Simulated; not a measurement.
Input (B3LYP-D3(BJ)/def2-TZVP) for relaxing KF in its triplet state, an excited state of two nearly neutral, loosely bound atoms (the ground state is the ionic singlet):

Input:
```yaml
crystal:
  periodic: [false, false, false]
  atoms:
    - {symbol: K, position_ang: [-0.57876337, -0.44881771, -0.71250826]}
    - {symbol: F, position_ang: [0.50090252, 0.47846255, 0.75418682]}
basis:
  gaussian:
    orbitals: def2-TZVP
hamiltonian:
  xc: b3lyp
  dispersion: d3bj
magnetization: {spin_polarized: true, initial_magnetization: 2}
relax: {f_tol: 0.002, max_steps: 150}
```

End of the output:

```
relax step   5: F+E_penalty+E_count = -19039.64677032 eV  Δ(F+E_penalty+E_count) = -3.891e-2 eV  max|allowed force component| = 1.305e-1 eV/Å  Δτ_max = 0.0779 Å  (38 SCF iters, accepted)
these checks for a lower state are left out or cut short: starts, cluster_reference, orbital_swaps, neighbouring_geometries, increment
integrals: 0.01 GiB planned
481 factors; their error is unknown
mean field: 0.19 GiB planned
mean field -19039.66629063 eV, -699.6948306315 hartree, gradient 2.4e-6 eV, S^2 2.001630; 0 other end points of the search recorded, 0 dependent functions left out
the calculation of the forces begins
reference -19039.66649503 eV, -699.6948381427 hartree; 15, 13 occupied and 49, 51 virtual orbitals, 481 factors
relax step   6: F+E_penalty+E_count = -19039.69711185 eV  Δ(F+E_penalty+E_count) = -5.034e-2 eV  max|allowed force component| = 7.002e-2 eV/Å  Δτ_max = 0.2000 Å  (41 SCF iters, accepted)
these checks for a lower state are left out or cut short: starts, cluster_reference, orbital_swaps, neighbouring_geometries, increment
integrals: 0.01 GiB planned
481 factors; their error is unknown
mean field: 0.19 GiB planned
mean field -19039.67776783 eV, -699.6952524108 hartree, gradient 1.9e-6 eV, S^2 2.001621; 0 other end points of the search recorded, 0 dependent functions left out
the calculation of the forces begins
reference -19039.67798297 eV, -699.6952603168 hartree; 15, 13 occupied and 49, 51 virtual orbitals, 481 factors
relax step   7: F+E_penalty+E_count = -19039.71052285 eV  Δ(F+E_penalty+E_count) = -1.341e-2 eV  max|allowed force component| = 1.723e-3 eV/Å  Δτ_max = 0.2000 Å  (40 SCF iters, accepted)
these checks for a lower state are left out or cut short: starts, cluster_reference, orbital_swaps, neighbouring_geometries, increment
integrals: 0.01 GiB planned
481 factors; their error is unknown
mean field: 0.19 GiB planned
mean field evaluation 128: about -19039.6776 eV, gradient 3.3e-5 eV
mean field -19039.67759570 eV, -699.6952460849 hartree, gradient 5.5e-6 eV, S^2 2.001622; 0 other end points of the search recorded, 0 dependent functions left out
the calculation of the forces begins
reference -19039.67781059 eV, -699.6952539819 hartree; 15, 13 occupied and 49, 51 virtual orbitals, 481 factors
relax step   8: F+E_penalty+E_count = -19039.71054234 eV  Δ(F+E_penalty+E_count) = -1.949e-5 eV  max|allowed force component| = 1.185e-3 eV/Å  Δτ_max = 0.0048 Å  (31 SCF iters, accepted)
these checks for a lower state are left out or cut short: starts, cluster_reference, orbital_swaps, neighbouring_geometries, increment
integrals: 0.01 GiB planned
481 factors; their error is unknown
mean field: 0.19 GiB planned
mean field -19039.67720462 eV, -699.6952317131 hartree, gradient 9.7e-6 eV, S^2 2.001622; 0 other end points of the search recorded, 0 dependent functions left out
the calculation of the forces begins
reference -19039.67741897 eV, -699.6952395901 hartree; 15, 13 occupied and 49, 51 virtual orbitals, 481 factors
relax step   9: F+E_penalty+E_count = -19039.71055884 eV  Δ(F+E_penalty+E_count) = -1.650e-5 eV  max|allowed force component| = 8.408e-5 eV/Å  Δτ_max = 0.0106 Å  (34 SCF iters, accepted)
integrals: 0.01 GiB planned
481 factors; their error is unknown
mean field: 0.19 GiB planned
mean field evaluation 160: about -19039.6772 eV, gradient 2.9e-6 eV
mean field -19039.67720496 eV, -699.6952317254 hartree, gradient 2.9e-6 eV, S^2 2.001622; 2 other end points of the search recorded, 0 dependent functions left out
the calculation of the forces begins
reference -19039.67741930 eV, -699.6952396025 hartree; 15, 13 occupied and 49, 51 virtual orbitals, 481 factors
Total energy: -19039.71077352 eV, -699.6964653473 hartree
Atom 0 at    -0.996856    -0.807900    -1.280475 Å, force    -0.000062    -0.000053    -0.000084 eV/Å
Atom 1 at     0.918995     0.837545     1.322154 Å, force     0.000062     0.000053     0.000084 eV/Å
Dipole moment:     0.072395     0.062177     0.098347 e Å
```
